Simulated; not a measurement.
Input (PBE0/def2-SVP):

Input:
```yaml
crystal:
  periodic: [false, false, false]
  atoms:
    - {symbol: C, position_ang: [1.61440052, 1.13498542, 0.19390127]}
    - {symbol: C, position_ang: [0.52885921, 0.34092115, 0.18506114]}
    - {symbol: C, position_ang: [-0.49906388, -0.32674911, -0.15482194]}
    - {symbol: O, position_ang: [-1.48709825, -1.00911312, -0.32174324]}
    - {symbol: H, position_ang: [2.03161087, 1.17796015, 1.22910305]}
basis:
  gaussian:
    orbitals: def2-SVP
hamiltonian:
  xc: {name: PBE0}
total_charge: -1
```

End of the output:

```
integrals: 0.01 GiB planned
675 factors; their error is unknown
mean field: 0.13 GiB planned
mean field evaluation 1: about -5157.0825 eV, gradient 3.6e1 eV
mean field evaluation 2: about -5136.3611 eV, gradient 9.3e1 eV
mean field evaluation 4: about -5161.0250 eV, gradient 4.5e0 eV
mean field evaluation 8: about -5161.0662 eV, gradient 1.1e-1 eV
mean field evaluation 16: about -5161.0754 eV, gradient 3.9e-5 eV
mean field -5161.07535451 eV, -189.6660209759 hartree, gradient 3.9e-5 eV, S^2 0.000000; 0 other end points of the search recorded, 0 dependent functions left out
reference -5161.07536995 eV, -189.6660215430 hartree; 14, 14 occupied and 47, 47 virtual orbitals, 675 factors
Total energy: -5161.07536995 eV, -189.6660215430 hartree
```
